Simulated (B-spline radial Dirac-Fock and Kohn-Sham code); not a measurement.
# Elastic scattering of 346 eV electrons by atomic moscovium

Level of theory: relativistic (Dirac) partial waves in the static field of the Dirac-Fock atom with Furness-McCarthy exchange, without polarisation or absorption potentials; a radial B-spline solver.

Input of the calculation (task.json; shells as n, l, electrons):

```json
{"items": [{
  "Z": 115,
  "q": 0,
  "cfg": [[1, 0, 2], [2, 0, 2], [2, 1, 6], [3, 0, 2], [3, 1, 6], [3, 2, 10], [4, 0, 2], [4, 1, 6], [4, 2, 10], [4, 3, 14], [5, 0, 2], [5, 1, 6], [5, 2, 10], [5, 3, 14], [6, 0, 2], [6, 1, 6], [6, 2, 10], [7, 0, 2], [7, 1, 3]],
  "A": 290,
  "rrms": 6.1036,
  "do": "elastic",
  "energies": [[346.0, 0]],
  "theta": [5, 10, 15, 20, 25, 30, 35, 40, 45, 50, 55, 60, 65, 70, 75, 80, 85, 90, 95, 100, 105, 110, 115, 120, 125, 130, 135, 140, 145, 150, 155, 160, 165, 170, 175]
}]}
```

Launch: `python xray2_run.py task.json out`

```
θ (°)  dσ/dΩ (Å²/sr)  Sherman function
    5           41.8             0.003
   10           17.0             0.008
   15           5.17             0.009
   20           1.06            -0.023
   25          0.149            -0.333
   30          0.304            -0.109
   35          0.543             0.005
   40          0.546             0.063
   45          0.357             0.131
   50          0.141             0.259
   55         0.0225             0.440
   60         0.0228            -0.936
   65         0.0842            -0.551
   70          0.133            -0.437
   75          0.132            -0.417
   80         0.0916            -0.441
   85         0.0475            -0.405
   90         0.0285             0.074
   95         0.0369             0.506
  100         0.0525             0.521
  105         0.0537             0.511
  110         0.0354             0.569
  115         0.0130             0.632
  120        0.00913            -0.532
  125         0.0343            -0.463
  130         0.0767            -0.293
  135          0.108            -0.219
  140          0.105            -0.191
  145         0.0649            -0.200
  150         0.0174            -0.279
  155        0.00730             0.318
  160         0.0700             0.102
  165          0.207             0.043
  170          0.379             0.020
  175          0.523             0.009
```

The total elastic cross section is 6.14 Å², the first transport cross section 1.04 Å² and the second, weighted with (3/2) sin²θ, 1.27 Å². The mean deflection is ⟨1 − cos θ⟩ = 0.169, and 6.1 % of the collisions scatter beyond 90°.

On this grid of angles the cross section has minima near 25°, 55°, 90°, 120°, 155°, from interference among the few low partial waves with large phase shifts.
